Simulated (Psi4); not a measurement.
Here is a job for Psi4.
```
memory 2 GB

molecule mol {
1 1
  C     0.010833    0.778962    0.017184
  N    -0.009805   -0.705015   -0.015553
  H    -1.005209    1.167112    0.002103
  H    -0.515861   -1.076477    0.799772
  H    -0.477238   -1.040205   -0.868773
  H     0.506174    1.125813    0.921374
  H     0.547114    1.164260   -0.847210
  H     0.948655   -1.079167   -0.001500
}

set basis def2-svpd
set reference rks

energy('wb97m-v')
print_variables()
```

Problem. What number of basis functions does WB97M-V/def2-SVPD in Psi4 give?

Solution. 88

Problem. Predict the total energy from WB97M-V/def2-SVPD.

Solution. -96.0836 Eh

Problem. Give the nuclear repulsion energy at the level WB97M-V/def2-SVPD.

Solution. 48.0327 Eh
